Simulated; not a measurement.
Two members of one family (Series MgX2), computed with an electronic-structure code in the gas phase. The two geometries come from different levels. Binding counts from free atoms in the multiplicity of their measured ground term, without zero-point energy. A dash marks a value that wasn't run or was left out as unsound. The structures are stationary points that may keep the symmetry of their start. Remarks come from the PBE and PBE0 runs and from stability tests at other levels; not every state was tested. HOMO above LUMO (over both spins in singlets and doublets, within one spin in higher multiplets; at PBE or PBE0), or a gap under 0.15 eV within one spin, warns that the state may not be the lowest or that an electron is smeared out.

First: Mg(CCH)2 (singlet, charge 0, PBE-D4/def2-SVP geometry).

```tsv
atom	x (Å)	y (Å)	z (Å)
Mg1	-0.004	-0.004	-0.002
C2	0.721	-1.435	1.236
C3	1.167	-2.306	1.992
H4	1.558	-3.069	2.654
C5	-0.724	1.430	-1.239
C6	-1.167	2.307	-1.991
H7	-1.550	3.076	-2.650
```

```csv
level,HOMO (eV),LUMO (eV),gap (eV),vertical IE (eV),vertical triplet (eV),binding per atom (eV)
PBE-D4/def2-SVP,-6.42,-1.48,4.93,–,–,4.65
PBE-D4/def2-TZVP,-6.53,-1.55,4.98,9.20,4.69,4.62
r2SCAN-D4/def2-TZVP,-6.73,-1.22,5.51,9.23,4.54,4.48
B97M-V/def2-TZVP,-6.66,-1.40,5.26,–,–,4.45
PBE0-D4/def2-SVP,-7.62,-0.75,6.86,–,–,4.52
```

Remarks: gap within one spin near zero at PBE or PBE0 (+1 doublet), gap within one spin near zero at PBE or PBE0 (triplet).

Second: Mg(SiH3)2 (singlet, charge 0, r2SCAN-D4/def2-TZVP geometry).

Cartesian coordinates in Å:
```
Mg 0.0232 -0.0180 0.0025
Si 1.4487 1.9918 0.7884
H 1.1628 2.3979 2.1982
H 1.2246 3.2223 -0.0323
H 2.9221 1.7415 0.7365
Si -1.4425 -1.9968 -0.7873
H -1.1653 -3.2729 -0.0592
H -1.2674 -2.3188 -2.2368
H -2.9062 -1.7469 -0.6101
```

**Question.** What does the change do? Estimate second minus first.

**Answer.** 
```json
{"level": "PBE-D4/def2-SVP", "Δ HOMO (eV)": "0.78", "Δ LUMO (eV)": "-0.46", "Δ gap (eV)": "-1.24", "Δ vertical IE (eV)": "–", "Δ vertical triplet (eV)": "–", "Δ binding per atom (eV)": "-2.10"}
{"level": "PBE-D4/def2-TZVP", "Δ HOMO (eV)": "0.89", "Δ LUMO (eV)": "-0.45", "Δ gap (eV)": "-1.34", "Δ vertical IE (eV)": "-1.03", "Δ vertical triplet (eV)": "-1.37", "Δ binding per atom (eV)": "-2.07"}
{"level": "r2SCAN-D4/def2-TZVP", "Δ HOMO (eV)": "0.90", "Δ LUMO (eV)": "-0.57", "Δ gap (eV)": "-1.47", "Δ vertical IE (eV)": "-0.99", "Δ vertical triplet (eV)": "-1.17", "Δ binding per atom (eV)": "-1.88"}
{"level": "B97M-V/def2-TZVP", "Δ HOMO (eV)": "0.79", "Δ LUMO (eV)": "-0.64", "Δ gap (eV)": "-1.43", "Δ vertical IE (eV)": "–", "Δ vertical triplet (eV)": "–", "Δ binding per atom (eV)": "-1.84"}
{"level": "PBE0-D4/def2-SVP", "Δ HOMO (eV)": "1.00", "Δ LUMO (eV)": "-0.58", "Δ gap (eV)": "-1.58", "Δ vertical IE (eV)": "–", "Δ vertical triplet (eV)": "–", "Δ binding per atom (eV)": "-1.97"}
```

Run times: 22 timed runs behind this (inputs of 7 to 9 atoms) took 0.5 to 28 s of wall time each (median 2 s), on 4 threads of AMD EPYC 7B13 or AMD EPYC 7R43. Of these: PBE-D4/def2-SVP single point (2 runs, 7 to 9 atoms), 0.5 s each; PBE0-D4/def2-SVP single point (2 runs, 7 to 9 atoms), 0.55 to 0.7 s each; PBE-D4/def2-SVP relaxation (7 atoms), 2.1 s; PBE-D4/def2-TZVP single point (6 runs, 7 to 9 atoms), 0.8 to 28 s each; r2SCAN-D4/def2-TZVP relaxation (9 atoms), 4.6 s; r2SCAN-D4/def2-TZVP single point (6 runs, 7 to 9 atoms), 1.5 to 19 s each. Launch command: `dft run in.yaml --threads 4 --pin off --events-out ev --progress --plain --max-ram 3916MiB`. The times give a sense of scale, and aren't a controlled comparison. The hosts were shared, and the program was a development build.
